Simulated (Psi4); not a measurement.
The Psi4 input:
```
memory 2 GB

molecule {
0 1
  F    -1.77545476    0.25427526   -0.09105170
  C    -1.01701256   -0.81297217    0.17249041
  C     0.30510086   -0.78151982    0.18855004
  Cl    1.23400495    0.62624313   -0.12488641
  H    -1.60256976   -1.69877931    0.36969530
  H     0.87504871   -1.66887941    0.40659637
}

set basis def2-svp
set freeze_core true

energy('ccsd(t)')
print_variables()
```

Question: What does this run give for the coupled-cluster correlation energy (without the perturbative part), number of basis functions?

Answer: 
```yaml
coupled-cluster correlation energy (without the perturbative part): -0.6101 Eh
number_of_basis_functions: 70
```
